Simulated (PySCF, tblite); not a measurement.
Isomers of C6H13OP, one GFN2-xTB conformer each. Single-point energies are computed at PBE0/pcSseg-1 (PySCF, gas phase, no added dispersion term), electronic only.

```json
{"SMILES": "COCP(C)C1CC1", "GFN2-xTB relative energy (kcal/mol)": "38.4"}
{"SMILES": "CC(C)[P@@]1(=O)C[C@H]1C", "GFN2-xTB relative energy (kcal/mol)": "6.3"}
{"SMILES": "C=CP(=O)(CC)CC", "GFN2-xTB relative energy (kcal/mol)": "0.0"}
```

Conformers: `[CH3:1][O:2][CH2:3][P:4]([CH3:5])[CH:6]1[CH2:7][CH2:8]1` with C1–O2–C3–P4 -179°, O2–C3–P4–C5 48°, C3–P4–C6–C7 -166°; `[CH3:1][CH:2]([CH3:3])[P@@:4]1(=[O:5])[CH2:6][C@H:7]1[CH3:8]` with C1–C2–P4–O5 59°; `[CH2:1]=[CH:2][P:3](=[O:4])([CH2:5][CH3:6])[CH2:7][CH3:8]` with C1–C2–P3–O4 -1°, C2–P3–C5–C6 -177°, C2–P3–C7–C8 69°.

**Question.** What does PBE0/pcSseg-1 give for the same structures?

**Answer.** 
```json
{"SMILES": "C=CP(=O)(CC)CC", "PBE0/pcSseg-1 E (Eh)": "-652.49633", "PBE0/pcSseg-1 (kcal/mol)": "0.0", "GFN2-xTB (kcal/mol)": "0.0", "point group": "C1"}
{"SMILES": "CC(C)[P@@]1(=O)C[C@H]1C", "PBE0/pcSseg-1 E (Eh)": "-652.47796", "PBE0/pcSseg-1 (kcal/mol)": "11.5", "GFN2-xTB (kcal/mol)": "6.3", "point group": "C1"}
{"SMILES": "COCP(C)C1CC1", "PBE0/pcSseg-1 E (Eh)": "-652.44219", "PBE0/pcSseg-1 (kcal/mol)": "34.0", "GFN2-xTB (kcal/mol)": "38.4", "point group": "C1"}
```

Both levels put the same isomer lowest; measured from each level's own lowest isomer, the values differ by up to 5.2 kcal/mol (CC(C)[P@@]1(=O)C[C@H]1C: 6.3 against 11.5). As drawn, the lowest has a P=O bond and a C=C bond outside aromatic rings, which the highest lacks; the highest has a three-membered ring, which the lowest lacks.

**Question.** Which frontier levels, dipoles and rotational constants go with these structures?

**Answer.** 
| SMILES | HOMO (eV, PBE0/pcSseg-1) | LUMO (eV) | dipole (D) | A, B, C (MHz) |
| --- | --- | --- | --- | --- |
| C=CP(=O)(CC)CC | -7.46 | -0.50 | 3.57 | 1993, 1440, 1078 |
| CC(C)[P@@]1(=O)C[C@H]1C | -6.81 | 0.91 | 4.01 | 2325, 1326, 1152 |
| COCP(C)C1CC1 | -6.63 | 1.30 | 1.60 | 2524, 1092, 908.6 |

**Question.** What happens when harmonic zero-point energies from GFN2-xTB frequencies are added?

**Answer.** 
| SMILES | ZPE (kcal/mol) | electronic (kcal/mol) | with ZPE (kcal/mol) |
| --- | --- | --- | --- |
| C=CP(=O)(CC)CC | 110.5 | 0.0 | 0.0 |
| CC(C)[P@@]1(=O)C[C@H]1C | 111.6 | 11.5 | 12.7 |
| COCP(C)C1CC1 | 110.6 | 34.0 | 34.1 |

The zero-point energies span 1.1 kcal/mol. The order is unchanged.

Wall times with 21 atoms in the input, where recorded: PBE0/pcSseg-1 NMR shielding in PySCF (3 runs), 28 s to 1.8 min each. They ran on one thread of Arm Neoverse V1 or Intel Xeon 6975P-C (where recorded). Each time covers all that its run computed. Some hosts were shared with other jobs, which can slow a run.
